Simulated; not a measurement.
Values are calculated unless marked as measured or tabulated.
The actinium ion Ac+, configuration [Rn] 7s2. Code: a radial shooting solver on a logarithmic mesh with Libxc functionals. Model: Dirac Kohn-Sham, BLYP, spin-unpolarised, spherical densities, finite nucleus; Fermi nuclear charge, rms radius 5.6697 fm.

Unscreened Slater integrals over Kohn-Sham orbitals (cm^-1). Large and small components are both included.

integral          value
F0(7s1/2,7s1/2)   50057
F0(7s1/2,6p3/2)   60462
G1(7s1/2,6p3/2)  7362.2
F0(7s1/2,6p1/2)   61445
G1(7s1/2,6p1/2)  4693.9
F0(7s1/2,6s1/2)   62283
G0(7s1/2,6s1/2)  2780.1
F0(6p3/2,6p3/2)   97369
F2(6p3/2,6p3/2)   53199
F0(6p3/2,6p1/2)  102840
G2(6p3/2,6p1/2)   53576
F0(6p3/2,6s1/2)  107460
G1(6p3/2,6s1/2)   64085
F0(6p1/2,6p1/2)  109800
F0(6p1/2,6s1/2)  115860
G1(6p1/2,6s1/2)   79179
F0(6s1/2,6s1/2)  123370

Run time: the calculation behind this took 0.23 s of wall time on one thread (processor not recorded).
